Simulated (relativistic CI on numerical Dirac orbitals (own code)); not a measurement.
# Th15+: computed level list

Computed by Dirac-Coulomb-Breit CI, orbitals from a KLI potential per configuration, model QED (radiative potential, 1s self-energy scaled to tabulated hydrogen-like ionisation energies), unscaled Slater integrals (own radial code, finite nucleus).

CI space (outside the closed core [Kr] 4d10): 4f14 5s2 5p6 5d7, 4f14 5s2 5p6 5d6 5f, 4f14 5s2 5p5 5d8, 4f14 5s2 5p6 5d6 6s, 4f14 5s2 5p6 5d6 6p, 4f14 5s2 5p6 5d6 5g, 4f14 5s 5p6 5d8, 4f14 5s2 5p5 5d7 5f, 4f14 5s2 5p6 5d5 5f 6s, 4f14 5s2 5p6 5d5 6s 6p, 4f14 5s2 5p6 5d6 6d, 4f14 5s2 5p5 5d7 5g, 4f14 5s2 5p6 5d6 7s, 4f14 5s 5p6 5d7 5f, 4f14 5s2 5p5 5d7 6s, 4f14 5s2 5p6 5d6 6f, 4f14 5s2 5p6 5d6 7p, 4f14 5s2 5p6 5d6 8s, 4f14 5s2 5p6 5d6 7f, 4f13 5s2 5p6 5d8, 4f14 5s2 5p6 5d5 6s2, 4f14 5s2 5p6 5d4 5f 6s2, 4f14 5s2 5p6 5d4 6s2 6p, 4f14 5s2 5p6 5d4 5g 6s2, 4f14 5p6 5d9, 4f14 5p5 5d10, 4f14 5p6 5d8 6s, 4f14 5p5 5d9 6s. Double excitations out of closed p, d and f shells are left out; levels of such configurations are missing from the list, as are those of other unlisted configurations, and high levels can miss mixing partners. These lack a partner that the ground configuration has and come out too high: 4f14 5s2 5p5 5d7 5f, 4f14 5s2 5p5 5d7 5g, 4f13 5s2 5p6 5d8.

The lowest level is 4f14 5s2 5p6 5d7 4F_9/2, with 66 % of that term; Hund's rules for 4f14 5s2 5p6 5d7 give 4F with J = 9/2, in agreement.

```tsv
No.	Configuration	Term	J	E (eV)	%	Next component (%)	Lifetime (s)
1	4f14 5s2 5p6 5d7	4F	9/2	0.0000	66	29 2G	
2	4f14 5s2 5p6 5d7	2P	3/2	2.6515	48	25 2D	
3	4f14 5s2 5p6 5d7	2D	5/2	4.0158	44	26 4P	1.07e+00
4	4f14 5s2 5p6 5d7	4F	7/2	6.9594	88	10 2G	2.11e-04
5	4f14 5s2 5p6 5d7	2G	9/2	8.6866	35	35 2H	2.91e-04
6	4f14 5s2 5p6 5d7	4F	3/2	8.9910	38	33 4P	2.94e-04
7	4f14 5s2 5p6 5d7	4P	5/2	9.2152	59	28 4F	4.92e-04
8	4f14 5s2 5p6 5d7	4P	1/2	9.8546	55	44 2P	2.89e-04
9	4f14 5s2 5p6 5d7	2H	11/2	10.3350	99	1 4f14 5s2 5p5 5d7 5f 2H	3.34e-03
10	4f14 5s2 5p6 5d7	2G	7/2	11.4537	55	41 2F	1.09e-03
11	4f14 5s2 5p6 5d7	2F	5/2	12.7037	70	24 2D	7.19e-04
12	4f14 5s2 5p6 5d7	2D	3/2	15.8000	42	34 4F	1.75e-04
13	4f14 5s2 5p6 5d7	4F	5/2	15.9682	50	43 2D	8.83e-05
14	4f14 5s2 5p6 5d7	2D	3/2	17.0664	45	31 2P	1.79e-04
15	4f14 5s2 5p6 5d7	2H	9/2	17.6288	60	35 2G	1.73e-04
16	4f14 5s2 5p6 5d7	2P	1/2	17.6733	55	44 4P	1.54e-04
17	4f14 5s2 5p6 5d7	2F	7/2	18.5296	57	34 2G	1.68e-04
18	4f14 5s2 5p6 5d7	2D	5/2	23.7501	76	16 2F	9.38e-05
19	4f14 5s2 5p6 5d7	2D	3/2	26.3469	62	17 4F	5.34e-05
20	5d6(5D) 6s	6D	9/2	77.9047	51	34 4F	1.10e-06
21	5d6(5D) 6s	4D	7/2	79.7944	26	22 2F	2.48e-07
22	5d6(3P) 6s	4P	5/2	79.8789	43	23 6D	5.75e-07
23	5d6(3P) 6s	2P	3/2	80.9744	25	21 4D	3.11e-07
24	5d6(3P) 6s	4P	1/2	83.0403	35	33 6D	5.39e-07
25	5d6(5D) 6s	6D	7/2	84.0148	67	12 4D	7.20e-07
26	5d6(5D) 6s	6D	9/2	85.2047	32	21 2G	5.18e-07
27	5d6(5D) 6s	6D	3/2	85.6470	43	17 4P	3.60e-07
28	5d6(5D) 6s	4D	5/2	85.9570	45	20 6D	2.08e-07
29	5d6(5D) 6s	4D	7/2	86.4860	44	25 4H	2.13e-07
30	5d6(5D) 6s	4D	1/2	86.5679	50	23 2P	2.25e-07
31	5d6(3G) 6s	4G	11/2	86.8558	52	45 4H	5.20e-07
32	5d6(3H) 6s	4H	13/2	87.1107	74	25 2I	4.26e-07
33	5d6(3G) 6s	2G	9/2	88.2109	41	23 4H	2.32e-07
34	5d6(3H) 6s	2H	11/2	88.4207	51	30 2I	2.33e-07
35	5d6(3F) 6s	4F	5/2	88.6073	37	25 2D	3.60e-07
36	5d6(3F) 6s	4F	3/2	88.8139	54	19 2D	3.06e-07
37	5d6(3D) 6s	4D	7/2	88.8717	28	24 4F	3.25e-07
38	5d6(3G) 6s	4G	5/2	89.2568	24	22 4D	2.85e-07
39	5d6(3D) 6s	4D	3/2	90.7257	48	28 4P	4.58e-07
40	5d6(3D) 6s	4D	5/2	90.9587	31	19 2F	3.20e-07
41	5d6(3P) 6s	4P	1/2	91.0410	66	18 4D	3.52e-07
42	5d6(1G) 6s	2G	9/2	91.4078	40	30 4G	3.11e-07
43	5d6(1G) 6s	2G	7/2	91.6954	42	21 4G	3.34e-07
44	5d6(3D) 6s	4D	1/2	91.7740	41	39 2P	2.51e-07
45	5d6(3D) 6s	2D	3/2	92.2792	38	19 4P	1.84e-07
46	5d6(1F) 6s	2F	7/2	92.2939	41	32 4F	2.77e-07
47	5d6(3P) 6s	4P	5/2	92.4260	28	20 4D	3.45e-07
48	5d6(1F) 6s	2F	5/2	92.8949	47	18 4F	2.41e-07
49	5d6(1S) 6s	2S	1/2	93.6956	42	29 4D	2.31e-07
50	5d6(5D) 6s	4D	3/2	93.8451	37	24 2P	1.98e-07
51	5d6(3F) 6s	4F	9/2	93.9969	41	22 4H	3.24e-07
52	5d6(3F) 6s	4F	7/2	94.2631	31	20 2F	3.89e-07
53	5d6(3H) 6s	4H	11/2	94.7511	46	36 4G	3.55e-07
54	5d6(3D) 6s	4D	7/2	95.1012	32	30 2F	2.38e-07
55	5d6(3H) 6s	2H	9/2	95.8373	34	30 2G	2.09e-07
56	5d6(3D) 6s	2D	5/2	95.8426	33	27 4D	1.81e-07
57	5d6(1I) 6s	2I	13/2	95.9271	74	25 4H	2.92e-07
58	5d6(3F) 6s	4F	5/2	96.2106	33	32 4G	3.18e-07
59	5d6(1I) 6s	2I	11/2	96.5880	60	37 2H	2.33e-07
60	5d6(3G) 6s	2G	7/2	96.6148	35	21 2F	2.11e-07
61	5d6(3P) 6s	4P	3/2	97.1312	46	24 4D	3.04e-07
62	5p5 5d8(3F)	4G°	11/2	97.5543	87	6 4f14 5s2 5p6 5d6 5f 4G°	2.27e-09
63	5d6(3P) 6s	2P	1/2	97.6797	53	32 4D	1.92e-07
64	5d6(1G) 6s	2G	9/2	97.6953	59	26 4F	2.86e-07
65	5p5 5d8(3F)	4F°	9/2	98.0549	44	20 2G°	1.07e-09
66	5d6(3F) 6s	2F	5/2	98.0739	33	33 4P	2.19e-07
67	5d6(1G) 6s	2G	7/2	98.1646	69	17 2F	2.19e-07
68	5d6(1D) 6s	2D	3/2	98.3317	43	31 2P	2.18e-07
69	5p5 5d8(3F)	2D°	5/2	98.3514	49	15 2F°	1.47e-09
70	5p5 5d8(1D)	2P°	1/2	98.8333	31	24 2S°	1.05e-09
```

Energies count from the lowest computed level; ° marks odd parity; lifetimes are radiative, by E1, M1, E2, M2, E3 decay to levels of this space only; some are left blank where a channel outside the calculation adds to the decay or the decay crosses a small, uncertain gap. Percentages are summed over parent terms; the parents shown are those of the largest component, closed shells are left out there.

The mean weight of the leading LS term, summed over parents, in these 70 levels is 48 %, and that of the leading jj configuration (from the same eigenvectors) 87 %, so jj coupling describes them better and the LS labels are nominal.

At this charge energies of transitions that change n are usually good to better than 1 %, and those within a shell (Δn = 0) to a few per cent. Terms inside the open d or f shell come out 10 to 20 % too wide with unscaled integrals. Levels and lines within the n = 5 or 6 shells can be off by up to 10 % or somewhat more, and those that change n by about 2 %, since core polarisation is missing.

LS names give the leading component of a level, which can be under half, so a name can repeat, a term be missing and a line seem to break the LS rules.

Run time: the calculation behind this took 8.5 s on one thread of Intel Xeon Platinum 8488C (Sapphire Rapids). The host was shared with other jobs.
